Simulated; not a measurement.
Basis sets compared for mer-Tb(sacac)3 (C₁₅H₂₁O₃S₃Tb). The state is a septet with charge 0. Geometry PBE-D4/def2-SVP. The program on 2 threads of AMD EPYC 7R13 on a shared host and a share (18 GiB) of an NVIDIA H100 80GB HBM3; times are rough, and most runs start from earlier orbitals.

Cartesian coordinates in Å:
```
C 1.707 -3.732 -0.847
C 2.537 -4.944 -0.481
C 0.999 -3.786 -2.062
C 0.179 -2.792 -2.651
C -0.460 -3.051 -3.994
C 1.646 2.273 1.801
C 1.839 3.066 3.075
C 1.977 2.913 0.593
C 1.943 2.395 -0.726
C 2.445 3.240 -1.872
C -2.763 1.905 0.565
C -3.518 3.213 0.656
C -3.032 0.938 1.548
C -2.514 -0.378 1.657
C -3.002 -1.284 2.761
O -0.068 -1.655 -2.119
O 1.513 1.230 -1.032
O -1.639 -0.871 0.868
S 1.783 -2.458 0.295
S 1.046 0.687 2.046
S -1.673 1.812 -0.754
Tb 0.099 -0.321 -0.371
H 2.476 -5.744 -1.245
H 3.599 -4.653 -0.349
H 2.205 -5.353 0.495
H 1.110 -4.712 -2.646
H -0.176 -4.026 -4.430
H -0.181 -2.237 -4.696
H -1.565 -3.007 -3.887
H 2.418 3.996 2.910
H 0.848 3.341 3.494
H 2.343 2.449 3.846
H 2.371 3.937 0.685
H 2.850 4.216 -1.549
H 1.609 3.409 -2.582
H 3.225 2.680 -2.427
H -4.320 3.185 1.420
H -2.815 4.033 0.914
H -3.956 3.478 -0.327
H -3.782 1.215 2.305
H -3.807 -0.835 3.371
H -2.142 -1.533 3.418
H -3.353 -2.241 2.325
```

In the def2 sets Tb takes a core potential; there is no spin–orbit coupling. Single mean-field runs in def2-SVP, def2-TZVP are fitted with def2-universal-jkfit. With an open 4f shell the SCF may have ended on a state above the lowest. Another isomer (septet) lies 0.03 eV lower at PBE0-D4/def2-TZVP; other spin states weren't run for this one.

```json
{"level": "PBE-D4/def2-SVP", "functions": "488", "energy (Eh)": "-2825.9669", "HOMO (eV)": "-4.15", "LUMO (eV)": "-3.27", "wall time": "9.5 s"}
{"level": "PBE0-D4/def2-SVP", "functions": "488", "energy (Eh)": "-2825.9777", "HOMO (eV)": "-6.05", "LUMO (eV)": "-2.02", "wall time": "24 s"}
```

(1) Estimate the rows for PBE-D4/def2-TZVP (with forces), PBE0-D4/def2-TZVP.

Answers

(1) 
```
                         level  functions  energy (Eh)  HOMO (eV)  LUMO (eV)  wall time
PBE-D4/def2-TZVP (with forces)        887   -2827.2900      -4.26      -3.36       24 s
             PBE0-D4/def2-TZVP        887   -2827.2763      -6.12      -2.12       25 s
```
